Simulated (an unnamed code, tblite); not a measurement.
Forces on Cu(NCMe)(OH) (C₂H₄CuNO) at its PBE0-D4/def2-SVP geometry. Total charge 0; singlet.

The xTB rows come from tblite.

GFN1-xTB (tblite), largest force 0.57 eV/Å:

```xyz
9
positions Å, forces eV/Å
C     0.282    0.517   -0.533   -0.111   -0.219    0.179
C     0.811    1.552   -1.395    0.068    0.135   -0.117
Cu   -0.811   -1.613    1.244    0.070    0.085   -0.250
N    -0.140   -0.310    0.156    0.197    0.369   -0.367
O    -1.473   -2.932    2.231    0.066    0.340    0.452
H     0.724    1.245   -2.447    0.021    0.076    0.278
H     1.870    1.734   -1.164   -0.281   -0.052   -0.055
H     0.249    2.487   -1.251    0.146   -0.249   -0.033
H    -1.512   -2.680    3.159   -0.176   -0.484   -0.088
```

GFN2-xTB (tblite), largest force 0.86 eV/Å:

```
C 0.107 0.210 -0.186
C -0.119 -0.230 0.194
Cu 0.311 0.595 -0.536
N -0.269 -0.526 0.428
O 0.181 0.442 -0.051
H -0.004 0.029 0.335
H -0.315 -0.102 -0.019
H 0.126 -0.306 0.004
H -0.018 -0.111 -0.169
```

PBE-D4/def2-TZVP (unnamed code), largest force 1.33 eV/Å:

```
C 0.301 0.590 -0.495
C -0.018 -0.035 0.037
Cu 0.244 0.493 -0.342
N -0.491 -0.967 0.765
O -0.040 -0.235 -0.352
H 0.009 0.021 0.008
H -0.006 0.017 -0.021
H 0.019 0.005 -0.019
H -0.019 0.111 0.420
```

Wall times with 9 atoms in the input: PBE-D4/def2-TZVP single point in the unnamed code, 1.9 s on 2 threads, on Intel Xeon 6975P-C. The hosts were shared with other jobs. The unnamed code was a development build.
